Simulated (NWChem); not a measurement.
C2H5AlClN; SMILES of its parts N#CC.[AlH2][Cl]

```xyz
10

Al     1.0618     1.0668    -0.1353
H      1.7374     1.0649    -1.5774
H      1.9492     1.0437     1.1867
Cl    -0.7901     2.1475     0.0143
C     -0.6225    -3.2465    -0.0870
C     -0.0907    -1.9028    -0.0922
N      0.3303    -0.8314    -0.0988
H     -1.7207    -3.2073    -0.0466
H     -0.2471    -3.7919     0.7906
H     -0.3124    -3.7719    -1.0017
```
Atoms are numbered in this order, from 1.

Program: NWChem. Pople sets run with spherical d functions. The geometry was optimised at PBE0/def2-SVP. Atomic charges in e: unrestrained fits to the electrostatic potential beside Mulliken populations; buried atoms are poorly determined by the fit.

Problem. What does the run give for Hartree-Fock/6-31G*? Quantities: ESP Al1; Mulliken Al1; ESP Cl4; Mulliken Cl4; ESP C5; Mulliken C5; ESP C6; Mulliken C6; ESP N7; Mulliken N7; relative RMS misfit of the potential (%).

Solution. 
| Quantity | Value |
|---|---|
| ESP Al1 | 0.79 |
| Mulliken Al1 | 0.68 |
| ESP Cl4 | -0.45 |
| Mulliken Cl4 | -0.47 |
| ESP C5 | -0.19 |
| Mulliken C5 | -0.57 |
| ESP C6 | 0.43 |
| Mulliken C6 | 0.44 |
| ESP N7 | -0.34 |
| Mulliken N7 | -0.47 |
| relative RMS misfit of the potential (%) | 13 |
